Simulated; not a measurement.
Values are calculated unless marked as measured or tabulated.
The astatine ion At71+, configuration [Ne] 3s2 3p2.

Level of theory: scalar-relativistic Kohn-Sham, PBE, spin-unpolarised, spherical densities, finite nucleus; Fermi nuclear charge, rms radius 5.5391 fm (a radial shooting solver on a logarithmic mesh with Libxc functionals).

Energy parts (Ry):
total: -32940.7874
kinetic: 39088.9154
electron-nucleus: -74291.5927
Hartree: 2632.6067
exchange-correlation: -370.7169

Orbitals (lengths in bohr, moments of r in powers of bohr; r(max) is where P^2 peaks):
orbital,occ.,eigenvalue (Ry),<r^2>,<1/r>,r(max)
1s,2,-7516.523,0.0003249,107.2,0.009301
2s,2,-1728.135,0.004796,25.51,0.05403
2p,6,-1540.285,0.004103,22.11,0.04520
3s,2,-698.6852,0.02709,10.23,0.1462
3p,2,-644.0542,0.02721,9.258,0.1450

The highest occupied level is 3p at -8762.8 eV. For comparison, the ionisation energy in NIST's Atomic Spectra Database is 9330 eV (theoretical). In exact Kohn-Sham theory the highest level is minus the ionisation energy, but local and semilocal functionals leave it too shallow, through self-interaction and a potential that decays too fast; potentials with the right tail come closer. Summed over all electrons, <r^2> = 0.1435 bohr^2, which gives a Langevin (diamagnetic) susceptibility term of -0.114 x 10^-6 cm^3/mol. The density falls to 0.001 e/bohr^3 at r = 0.47 bohr.

Beside tabulated values, note that spin-unpolarised runs miss the spin-polarisation part of the exchange energy of open shells, and scalar-relativistic runs lack spin-orbit coupling.

The calculation behind this took 0.04 s on one thread (processor not recorded).
